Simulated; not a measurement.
Isoelectronic series with 15 electrons, each ion in its NIST ground configuration. All-electron calculation, scalar-relativistic Kohn-Sham, r2SCAN, spin-polarised, spherical densities, finite nucleus; open shells are filled with parallel spins first (spin-orbit coupling, left out, can overturn this in heavy ions); meta-GGA in the generalised Kohn-Sham scheme; Fermi nuclear charge, rms radius of each element as measured or else 0.836 A^(1/3) + 0.57 fm. Program: a radial shooting solver on a logarithmic mesh with Libxc functionals. Total energies (hartree) and orbital eigenvalues (hartree) (* marks an orbital that is empty in some or all of the ions):

ion,configuration,E (hartree),3p down*,3p up,3s down,3s up
P,[Ne] 3s2 3p3,-342.10912,-0.11928,-0.24565,-0.44200,-0.57634
V8+,[Ne] 3s2 3p3,-926.66306,-6.74101,-7.10351,-7.81277,-8.18845
Ga16+,[Ne] 3s2 3p3,-1812.77124,-20.74045,-21.32543,-22.66577,-23.25848
Ag32+,[Ne] 3s2 3p3,-4526.39846,-70.78217,-71.81199,-75.23090,-76.25731
Cs40+,[Ne] 3s2 3p3,-6381.9772,-107.1063,-108.3612,-113.6329,-114.8830
Eu48+,[Ne] 3s2 3p3,-8596.4534,-151.2438,-152.7268,-160.8122,-162.2933
Lu56+,[Ne] 3s2 3p3,-11197.2300,-203.4662,-205.1811,-217.5203,-219.2409
Au64+,[Ne] 3s2 3p3,-14220.3554,-264.0980,-266.0504,-284.7684,-286.7382
Fr72+,[Ne] 3s2 3p3,-17713.0228,-333.5226,-335.7207,-363.9186,-366.1478
Am80+,[Ne] 3s2 3p3,-21739.7206,-412.1871,-414.6434,-456.8658,-459.3641
Lr88+,[Ne] 3s2 3p3,-26391.5168,-500.6093,-503.3433,-566.3301,-569.1046

Cost: 11 timed runs behind this took 0.13 to 5.2 s of wall time each (median 0.15 s), on one thread of Arm Neoverse N1. The hosts were shared, so the times are rough.
